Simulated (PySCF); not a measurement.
Dipole moment (D) of eight silicon and germanium compounds: PBE beside HF, computed with PySCF for isolated molecules in the bases named; differences from unrounded values. The eight are the first of their class met in an unordered collection, after screening for sound electronic states; none was chosen by its value, except that the dipole had to exceed 0.05 D. Each molecule has one DFT geometry for both levels.

| molecule | basis | HF |
|---|---|---|
| CH7FN2Si, SMILES N([Si@@H](F)N)C | def2-TZVP | 2.34 |
| F2GeH3NO, SMILES [NH2][Ge]([OH])([F])[F] | def2-TZVP | 2.13 |
| C4H7ClSi, SMILES C[SiH2]C=C=CCl | def2-TZVP | 1.85 |
| Cl2GeH4OSi, SMILES O[Si](Cl)(Cl)[GeH3] | def2-TZVP | 0.86 |
| C4H5NSi, SMILES N#CC1=CC[SiH2]1 | def2-TZVP | 5.16 |
| H₈N₂OSi₂, SMILES [SiH2](N)N[SiH2]O | def2-TZVP | 2.19 |
| CH₅FO₂Si₂, SMILES O[Si@]1(F)CO[SiH2]1 | def2-TZVP | 2.06 |
| 2-(disilanyl)ethanol (C2H10OSi2), SMILES OCC[SiH2][SiH3] | def2-TZVP | 1.71 |

**Question.** Estimate the PBE values and say how PBE differs from HF over the set. (The exact figures need the calculation; the answer reports its results.)

**Answer.** 
```tsv
molecule	PBE	difference
CH7FN2Si, SMILES N([Si@@H](F)N)C	2.22	-0.12
F2GeH3NO, SMILES [NH2][Ge]([OH])([F])[F]	1.98	-0.14
C4H7ClSi, SMILES C[SiH2]C=C=CCl	1.67	-0.18
Cl2GeH4OSi, SMILES O[Si](Cl)(Cl)[GeH3]	0.84	-0.02
C4H5NSi, SMILES N#CC1=CC[SiH2]1	4.70	-0.46
H₈N₂OSi₂, SMILES [SiH2](N)N[SiH2]O	2.33	0.15
CH₅FO₂Si₂, SMILES O[Si@]1(F)CO[SiH2]1	1.68	-0.38
2-(disilanyl)ethanol (C2H10OSi2), SMILES OCC[SiH2][SiH3]	1.53	-0.18
```
PBE lies below HF in 7 and above it in 1 of the eight; the mean signed difference is -0.17 and the largest -0.46 D.
